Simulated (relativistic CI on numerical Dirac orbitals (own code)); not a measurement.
Forbidden transitions in Fr XXXIV

Computed by Dirac-Coulomb-Breit CI, KLI orbitals optimised for each configuration, QED by a radiative potential, unscaled Slater integrals (own radial code, finite nucleus).

CI space (outside the closed core [Ar] 3d10 4p6 4d10): 4s2.4f8, 4s2.4f7.5s, 4s2.4f6.5s2, 4s.4f9, 4f10, 4f9.5s. Levels of other configurations are missing.

```
λ vac (Å)             Lower              Upper  Type   A (s⁻¹)  E lower (cm⁻¹)  E upper (cm⁻¹)
   771.83  4s2.4f8 7F_6 [1]  4s2.4f8 3H_6 [22]    M1  2.37e+03             0.0        129562.3
   831.82  4s2.4f8 7F_6 [1]  4s2.4f8 5G_5 [19]    M1  5.36e+03             0.0        120218.1
   963.69  4s2.4f8 7F_6 [1]  4s2.4f8 5H_5 [13]    M1  3.47e+03             0.0        103767.8
   964.86  4s2.4f8 5D_4 [2]  4s2.4f8 5G_5 [19]    M1  2.40e+03         16575.6        120218.1
   1020.4  4s2.4f8 7F_5 [3]  4s2.4f8 3G_5 [25]    M1  6.11e+03         39699.6        137700.2
   1060.2  4s2.4f8 7F_6 [1]  4s2.4f8 5H_7 [11]    M1  1.62e+03             0.0         94322.4
   1061.7  4s2.4f8 5D_4 [2]  4s2.4f8 5G_3 [16]    M1  2.08e+03         16575.6        110761.4
   1377.9  4s2.4f8 7F_6 [7]  4s2.4f8 3G_5 [25]    M1  2.45e+03         65127.8        137700.2
   1440.7  4s2.4f8 7F_1 [8]  4s2.4f8 7F_0 [23]    M1  1.60e+04         66244.3        135653.4
   1450.2  4s2.4f8 7F_3 [5]  4s2.4f8 5G_2 [20]    M1  2.70e+03         52404.0        121358.5
   1461.2  4s2.4f8 5D_4 [2]   4s2.4f8 7F_4 [9]    M1  5.12e+03         16575.6         85013.7
   1535.4  4s2.4f8 7F_6 [1]   4s2.4f8 7F_6 [7]    M1  6.50e+03             0.0         65127.8
   1552.0  4s2.4f8 7F_6 [7]  4s2.4f8 3H_6 [22]    M1  7.76e+03         65127.8        129562.3
   1560.8  4s2.4f8 7F_5 [3]  4s2.4f8 5H_5 [13]    M1  1.69e+03         39699.6        103767.8
   1600.3  4s2.4f8 7F_5 [3]  4s2.4f8 5D_4 [12]    M1  1.01e+04         39699.6        102186.1
   1638.1  4s2.4f8 7F_3 [5]  4s2.4f8 7F_2 [17]    M1  8.87e+03         52404.0        113448.8
   1966.9  4s2.4f8 7F_6 [7]  4s2.4f8 5H_6 [18]    M1  2.38e+03         65127.8        115969.8
   2008.8  4s2.4f8 7F_3 [5]  4s2.4f8 5D_4 [12]    M1  1.43e+03         52404.0        102186.1
   2518.9  4s2.4f8 7F_6 [1]   4s2.4f8 7F_5 [3]    M1  2.28e+03             0.0         39699.6
   2791.1  4s2.4f8 5D_4 [2]   4s2.4f8 7F_3 [5]    M1  2.56e+03         16575.6         52404.0
```

Terms are leading LS components. Brackets give the number of a level in order of energy, since labels repeat. The list gives strong lines, with weight on those to low levels, among the lowest 200 of 2143 levels, so that lines to higher ones, which can be the strongest, are missing. Levels whose partners in the same complex of configurations lie outside the list can be far off, and so can their lines. Rates are taken at the computed energies, electric ones in the length gauge.

At this charge energies of transitions that change n are usually good to better than 1 %, and those within a shell (Δn = 0) to a few per cent. Terms inside the open d or f shell come out 10 to 20 % too wide with unscaled integrals.

LS names give the leading component of a level, which can be under half, so a name can repeat, a term be missing and a line seem to break the LS rules.

Cost: the run behind this took 0.74 s of wall time on one thread (processor not recorded).
